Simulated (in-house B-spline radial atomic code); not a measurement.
Binding energies in the actinium ion Ac³⁺

NIST's tabulated ground configuration is [Xe] 4f14 5d10 6s2 6p6; each binding energy is the energy of the ion with one electron taken from that subshell, relaxed, less that of the parent. Method: Dirac-Hartree-Fock, average of configuration, Fermi nucleus of rms radius 5.66974 fm. Calculated with an all-electron radial atomic-structure program (B-spline basis). Energies include first-order Breit, QED and recoil terms.

| subshell | X-ray name | binding energy (eV) | -ε (eV) | relaxation (eV) |
| --- | --- | --- | --- | --- |
| 1s | K | 106782 | 107538.0 | 100.3 |
| 2s | L1 | 19883 | 20031.4 | 59.5 |
| 2p1/2 | L2 | 19112.9 | 19266.3 | 65.1 |
| 2p3/2 | L3 | 15901.1 | 16012.4 | 59.6 |
| 3s | M1 | 5040.1 | 5091.6 | 32.8 |
| 3p1/2 | M2 | 4693.5 | 4745.7 | 34.3 |
| 3p3/2 | M3 | 3953.3 | 3994.5 | 31.3 |
| 3d3/2 | M4 | 3402.4 | 3444.1 | 34.9 |
| 3d5/2 | M5 | 3251.9 | 3290.4 | 33.9 |
| 4s | N1 | 1306.8 | 1325.3 | 14.1 |
| 4p1/2 | N2 | 1151.9 | 1170.1 | 14.2 |
| 4p3/2 | N3 | 960.7 | 975.2 | 12.6 |
| 4d3/2 | N4 | 711.5 | 725.2 | 12.8 |
| 4d5/2 | N5 | 676.1 | 688.8 | 12.3 |
| 4f5/2 | N6 | 347.3 | 360.0 | 12.9 |
| 4f7/2 | N7 | 338.7 | 350.9 | 12.7 |
| 5s | O1 | 309.2 | 314.8 | 4.7 |
| 5p1/2 | O2 | 248.8 | 253.9 | 4.4 |
| 5p3/2 | O3 | 206.3 | 210.3 | 3.8 |
| 5d3/2 | O4 | 114.8 | 118.0 | 3.2 |
| 5d5/2 | O5 | 108.5 | 111.5 | 3.0 |
| 6s | P1 | 70.47 | 71.35 | 0.73 |
| 6p1/2 | P2 | 51.31 | 52.07 | 0.67 |
| 6p3/2 | P3 | 43.86 | 44.37 | 0.49 |

Relaxation = -ε minus the binding energy without Breit, QED and recoil terms.

Emission lines follow as differences of binding energies, with λ = 12398.42 eV·Å / E:

```csv
line,holes,energy (eV),wavelength (Å)
K-L3,1s → 2p3/2,90881.3,0.13642
K-L2,1s → 2p1/2,87669.5,0.14142
K-M3,1s → 3p3/2,102829.1,0.12057
L3-M5,2p3/2 → 3d5/2,12649.2,0.98017
L2-M4,2p1/2 → 3d3/2,15710.5,0.78918
L1-M3,2s → 3p3/2,15929.7,0.77832
L3-M1,2p3/2 → 3s,10861.0,1.1416
L2-N4,2p1/2 → 4d3/2,18401.4,0.67378
M5-N7,3d5/2 → 4f7/2,2913.2,4.2559
M4-N6,3d3/2 → 4f5/2,3055.1,4.0583
```

Question: What screening constant σ does Moseley's law, E = (3/4)·13.6057 eV·(Z - σ)², need for K-L3?

Answer: σ = -5.37.

Moseley's non-relativistic formula needs a falling, then negative, screening constant for heavy elements, because relativity binds the 1s electron more strongly than the formula allows.

Question: What does it cost to remove both a 4p1/2 and a 4f5/2 electron?

Answer: 1538.7 eV, which is 39.46 eV more than the two single binding energies together.

Question: What does it cost to remove both a 2p1/2 and a 4s electron?

Answer: 20476 eV, which is 56.26 eV more than the two single binding energies together.

Question: What does it cost to remove both a 3p1/2 and a 4f5/2 electron?

Answer: 5086.9 eV, which is 46.09 eV more than the two single binding energies together.

Timing: 37 timed runs behind this needed 1.5 to 1.9 s of wall time each (median 1.5 s), on one thread (processor not recorded).
